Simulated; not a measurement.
Consider the ligand exchange at a Ge–C bond: `B[CH](O)[GeH3]` + `O=C[SeH]` → `O=C[Se][GeH3]` + `BCO`.

Isolated molecules relaxed with PBE0-D4/def2-TZVP; ΔE leaves out vibrations. CCSD(T)/CBS is the MP2 limit (def2-TZVPP, def2-QZVPP) plus CCSD(T) − MP2 in def2-TZVPP, frozen cores. DFT in def2-TZVPP. For Ge, Se outer-core shells are correlated without core-valence functions, which leaves a few kJ/mol of doubt a bond. Scalar relativity is left out up to krypton. One conformer a species, not always the lowest. Close contacts that the SMILES don't draw, and that count in the energies: O···B 1.68 Å in `BCO`.

```tsv
level	ΔE (kcal/mol)
r2SCAN-D4	-15.9
CCSD/def2-TZVPP	-17.3
HF/def2-QZVPP	-18.4
HF/CBS(def2)	-18.4
```

Task: What does CCSD(T)/CBS give? (An estimate is asked.)

Result: Computed: -17.2 kcal/mol. The listed levels differ from it by 1.3, -0.1, -1.2, -1.2 kcal/mol.

Largest T1 diagnostic among the species: 0.015.

From PBE to PBE0 (25 % exact exchange), in def2-TZVPP and without D4, ΔE moves by −1.5 kcal/mol.

CCSD(T)/CBS has its own doubt, a few kJ/mol and more with outer-core shells, so smaller differences from it don't rank the levels.

Wall-clock times of runs on species here (5 to 11 atoms): PBE0-D4/def2-TZVPP single point (4 runs), 1.6 to 3.3 s each; PBE0-D4/def2-TZVP vibrational analysis (3 runs), 49 s to 2.5 min each. They ran on 2 to 4 threads of various Arm Neoverse and Intel Xeon processors (where recorded). Some hosts were shared, so the times are rough. The program was a development build.
